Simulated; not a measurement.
```yaml
crystal:
  periodic: [false, false, false]
  atoms:
    - {symbol: C, position_ang: [-1.955996, 0.499190, -0.251694]}
    - {symbol: O, position_ang: [-0.637988, 0.491102, 0.229287]}
    - {symbol: B, position_ang: [0.285494, -0.397302, -0.264512]}
    - {symbol: N, position_ang: [-0.009401, -1.346264, -1.267194]}
    - {symbol: O, position_ang: [1.557817, -0.365985, 0.237757]}
    - {symbol: C, position_ang: [1.900930, 0.562017, 1.239906]}
    - {symbol: H, position_ang: [-2.506114, 1.278319, 0.277422]}
    - {symbol: H, position_ang: [-2.457337, -0.459054, -0.071510]}
    - {symbol: H, position_ang: [-1.992797, 0.720315, -1.324924]}
    - {symbol: H, position_ang: [0.693629, -1.978926, -1.602079]}
    - {symbol: H, position_ang: [-0.906258, -1.451863, -1.700762]}
    - {symbol: H, position_ang: [1.763173, 1.592104, 0.897931]}
    - {symbol: H, position_ang: [1.299698, 0.419118, 2.142715]}
    - {symbol: H, position_ang: [2.952350, 0.408032, 1.486256]}
basis:
  gaussian: {orbitals: def2-TZVP, final_grid: {core_spheres: 5, valence_spheres: 4, degree: 11}}
hamiltonian: {xc: {name: wPBEh}}
scf: {lower_state_search: full}
output: {forces: true}
```

```sh
$ dft run in.yaml --threads 8 --pin off --events-out ev --progress --plain --max-ram 18278MiB
```

Shortened log:

```
Functional definition: wPBEh
1338 factors; their error is unknown
108 factors; integrals over basis functions are off by at most 3.6e-7 eV
mean field evaluation 1: about -8449.6490 eV, gradient 8.3e1 eV
mean field evaluation 2: about -8439.3113 eV, gradient 1.1e2 eV
mean field evaluation 4: about -8462.6616 eV, gradient 5.4e0 eV
mean field evaluation 8: about -8462.7454 eV, gradient 1.4e0 eV
mean field evaluation 16: about -8462.7491 eV, gradient 6.6e-4 eV
mean field -8462.74909899 eV, -311.0002931307 hartree, gradient 2.2e-5 eV, S^2 0.000000; 0 other end points of the search recorded, 0 dependent functions left out
reference -8462.74912542 eV, -311.0002941019 hartree; 24, 24 occupied and 210, 210 virtual orbitals, 1338 factors
Total energy: -8462.74912542 eV, -311.0002941019 hartree
Atom 0 at    -1.955996     0.499190    -0.251694 Å, force    -0.016717    -0.065574    -0.068666 eV/Å
Atom 1 at    -0.637988     0.491102     0.229287 Å, force     0.068594    -0.015395     0.010319 eV/Å
Atom 2 at     0.285494    -0.397302    -0.264512 Å, force     0.047879    -0.043499    -0.019921 eV/Å
Atom 3 at    -0.009401    -1.346264    -1.267194 Å, force    -0.070314     0.021645    -0.007237 eV/Å
Atom 4 at     1.557817    -0.365985     0.237757 Å, force    -0.044861    -0.011877    -0.028726 eV/Å
Atom 5 at     1.900930     0.562017     1.239906 Å, force     0.081023     0.088893     0.112025 eV/Å
Atom 6 at    -2.506114     1.278319     0.277422 Å, force    -0.058709     0.033117     0.009439 eV/Å
Atom 7 at    -2.457337    -0.459054    -0.071510 Å, force     0.015560     0.039042    -0.003968 eV/Å
Atom 8 at    -1.992797     0.720315    -1.324924 Å, force    -0.000757    -0.004667     0.042348 eV/Å
Atom 9 at     0.693629    -1.978926    -1.602079 Å, force     0.023077    -0.025449    -0.015582 eV/Å
Atom 10 at    -0.906258    -1.451863    -1.700762 Å, force    -0.003067     0.047652     0.043863 eV/Å
Atom 11 at     1.763173     1.592104     0.897931 Å, force    -0.032974    -0.078136    -0.023436 eV/Å
Atom 12 at     1.299698     0.419118     2.142715 Å, force    -0.009650    -0.019997    -0.083457 eV/Å
Atom 13 at     2.952350     0.408032     1.486256 Å, force     0.000918     0.034245     0.033000 eV/Å
Dipole moment:    -0.297913    -0.052111    -0.159811 e Å
```

Run time 1.9 s (8 threads of an Arm Neoverse V1 on a shared host); peak host memory 0.67 GiB.
